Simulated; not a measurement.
La I, configuration [Xe] 4f0.5 5d1 6s1.5 (fractional occupations, a model configuration). All-electron calculation, scalar-relativistic Kohn-Sham, r2SCAN, spin-unpolarised, spherical densities, finite nucleus; meta-GGA in the generalised Kohn-Sham scheme; Fermi nuclear charge, rms radius 4.855 fm. Program: a radial shooting solver on a logarithmic mesh with Libxc functionals.

X-ray form factor f0, the Fourier transform of the density (f0(0) = 57):

sin(theta)/lambda (1/angstrom)  f0 (electrons)
0.05                                    55.446
0.1                                     52.188
0.15                                    48.744
0.2                                     45.391
0.25                                    42.207
0.3                                     39.305
0.4                                     34.453
0.5                                     30.546
0.6                                     27.222
0.8                                     21.996
1                                       18.529
1.25                                    15.707
1.5                                     13.456
2                                        9.514

Cost: the run behind this took 0.16 s of wall time on one thread (processor not recorded).
